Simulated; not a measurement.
Species: Np XIII. Configuration: [Hg] 6p1 (the NIST ground configuration). Calculated with a radial shooting solver on a logarithmic mesh with Libxc functionals: non-relativistic Kohn-Sham, TPSS, spin-polarised, spherical densities, point nucleus; open shells are filled with parallel spins first (spin-orbit coupling, left out, can overturn this in heavy ions); meta-GGA in the generalised Kohn-Sham scheme; relativity is left out, which matters for an element this heavy.

Normalised radial functions P(r) = r R(r), r in bohr:

r,5d down,6s down
0.0005383,0.0000,0.0211
0.0007179,0.0000,0.0276
0.0009576,0.0000,0.0360
0.001277,0.0000,0.0466
0.00169,0.0001,0.0593
0.002254,0.0001,0.0748
0.003006,0.0003,0.0925
0.004009,0.0007,0.1112
0.005348,0.0016,0.1283
0.007132,0.0035,0.1394
0.009513,0.0078,0.1373
0.01269,0.0169,0.1128
0.01679,0.0344,0.0593
0.02239,0.0689,-0.0284
0.02986,0.1301,-0.1343
0.03983,0.2274,-0.2156
0.05312,0.3573,-0.2059
0.07085,0.4818,-0.0565
0.0945,0.5092,0.1833
0.126,0.3193,0.3187
0.1668,-0.1069,0.1493
0.2224,-0.5936,-0.2580
0.2967,-0.7109,-0.4343
0.3957,-0.1878,-0.0272
0.5278,0.6965,0.5551
0.7039,1.2715,0.4828
0.9388,1.1444,-0.3396
1.252,0.6172,-1.0165
1.657,0.2010,-0.9036
2.21,0.0329,-0.3843
2.947,0.0023,-0.0736
3.931,0.0000,-0.0052

5d down: eigenvalue -292.57 eV, 2 radial nodes at r = 0.157, 0.422 bohr, <r> = 0.826 bohr, 90 % of the charge inside 1.19 bohr. 6s down: eigenvalue -190.11 eV, 5 radial nodes at r = 0.0206, 0.0761, 0.187, 0.401, 0.846 bohr, <r> = 1.41 bohr, 90 % of the charge inside 1.95 bohr.

Cost: the run behind this took 0.26 s (wall time) on one thread (processor not recorded).
